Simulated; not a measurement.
Input (r2SCAN0/def2-TZVPD):

Input:
```yaml
crystal:
  periodic: [false, false, false]
  atoms:
    - {symbol: C, position_ang: [3.20865510, -0.55342088, 0.68619730]}
    - {symbol: C, position_ang: [1.89569060, -0.75369089, -0.06448780]}
    - {symbol: C, position_ang: [1.22053342, 0.57859205, -0.44393447]}
    - {symbol: C, position_ang: [-0.04915433, 0.41978782, -1.20301818]}
    - {symbol: C, position_ang: [-1.37546141, 0.74290061, -0.61263595]}
    - {symbol: C, position_ang: [-1.86833409, -0.32056150, 0.38607259]}
    - {symbol: O, position_ang: [-3.09392053, 0.03823172, 1.01217266]}
    - {symbol: H, position_ang: [3.92349248, 0.01159401, 0.08312421]}
    - {symbol: H, position_ang: [3.04986277, 0.00037292, 1.61463208]}
    - {symbol: H, position_ang: [3.67014417, -1.50857402, 0.94311728]}
    - {symbol: H, position_ang: [2.07263876, -1.33268358, -0.97554430]}
    - {symbol: H, position_ang: [1.20553844, -1.34469255, 0.54383525]}
    - {symbol: H, position_ang: [1.94259043, 1.15874218, -1.03531135]}
    - {symbol: H, position_ang: [1.03840958, 1.15722657, 0.46779764]}
    - {symbol: H, position_ang: [-0.00857776, -0.07792546, -2.16561629]}
    - {symbol: H, position_ang: [-1.33565259, 1.69601426, -0.07293668]}
    - {symbol: H, position_ang: [-2.12874818, 0.84820729, -1.40070130]}
    - {symbol: H, position_ang: [-1.14750257, -0.43069773, 1.19672594]}
    - {symbol: H, position_ang: [-1.95141062, -1.29080592, -0.11815149]}
    - {symbol: H, position_ang: [-3.77099663, 0.12572501, 0.33248659]}
basis:
  gaussian:
    orbitals: def2-TZVPD
hamiltonian:
  xc: {name: r2SCAN0}
magnetization: {spin_polarized: true, initial_magnetization: 1}
output: {forces: true}
```

Output:

```
Functional definition: r2SCAN0
integrals: 0.46 GiB planned
1891 factors; their error is unknown
0.56 GiB of the device are held for the grids
2.78 GiB of device memory are held for the factors and their scratch space
mean field: 4.09 GiB planned
mean field evaluation 1: about -8464.3324 eV, gradient 5.4e1 eV
mean field evaluation 2: about -8461.9647 eV, gradient 5.8e1 eV
mean field evaluation 4: about -8477.2173 eV, gradient 3.1e0 eV
mean field evaluation 8: about -8477.2587 eV, gradient 9.5e-2 eV
mean field evaluation 16: about -8477.2130 eV, gradient 8.4e-3 eV
mean field -8477.21295148 eV, -311.5318299054 hartree, gradient 8.7e-5 eV, S^2 0.758163; 0 other end points of the search recorded, 0 dependent functions left out
the calculation of the forces begins
reference -8477.21297151 eV, -311.5318306416 hartree; 29, 28 occupied and 350, 351 virtual orbitals, 1891 factors
Total energy: -8477.21297151 eV, -311.5318306416 hartree
Atom 0 at     3.208655    -0.553421     0.686197 Å, force    -0.111550     0.003550    -0.061818 eV/Å
Atom 1 at     1.895691    -0.753691    -0.064488 Å, force     0.026078     0.140987     0.010244 eV/Å
Atom 2 at     1.220533     0.578592    -0.443934 Å, force     0.092368    -0.119898     0.042737 eV/Å
Atom 3 at    -0.049154     0.419788    -1.203018 Å, force    -0.002872    -0.045654     0.065859 eV/Å
Atom 4 at    -1.375461     0.742901    -0.612636 Å, force    -0.085845    -0.096594     0.143076 eV/Å
Atom 5 at    -1.868334    -0.320561     0.386073 Å, force    -0.171409     0.188986    -0.012733 eV/Å
Atom 6 at    -3.093921     0.038232     1.012173 Å, force     0.136489    -0.064900    -0.459547 eV/Å
Atom 7 at     3.923492     0.011594     0.083124 Å, force    -0.091425    -0.063476     0.061927 eV/Å
Atom 8 at     3.049863     0.000373     1.614632 Å, force     0.008774    -0.062176    -0.111708 eV/Å
Atom 9 at     3.670144    -1.508574     0.943117 Å, force    -0.060078     0.110803    -0.034329 eV/Å
Atom 10 at     2.072639    -1.332684    -0.975544 Å, force    -0.014445     0.063673     0.085960 eV/Å
Atom 11 at     1.205538    -1.344693     0.543835 Å, force     0.064199     0.053703    -0.051595 eV/Å
Atom 12 at     1.942590     1.158742    -1.035311 Å, force    -0.086044    -0.063509     0.065778 eV/Å
Atom 13 at     1.038410     1.157227     0.467798 Å, force     0.012766    -0.057013    -0.078569 eV/Å
Atom 14 at    -0.008578    -0.077925    -2.165616 Å, force    -0.002917     0.038294     0.083895 eV/Å
Atom 15 at    -1.335653     1.696014    -0.072937 Å, force     0.001372    -0.097427    -0.063358 eV/Å
Atom 16 at    -2.128748     0.848207    -1.400701 Å, force     0.080307    -0.007354     0.084119 eV/Å
Atom 17 at    -1.147503    -0.430698     1.196726 Å, force    -0.065249     0.019099    -0.072815 eV/Å
Atom 18 at    -1.951411    -1.290806    -0.118151 Å, force    -0.012810     0.099150     0.060618 eV/Å
Atom 19 at    -3.770997     0.125725     0.332487 Å, force     0.282290    -0.040245     0.242259 eV/Å
Dipole moment:     0.091814    -0.055015    -0.311377 e Å
```

It need not be the lowest isomer of its formula.
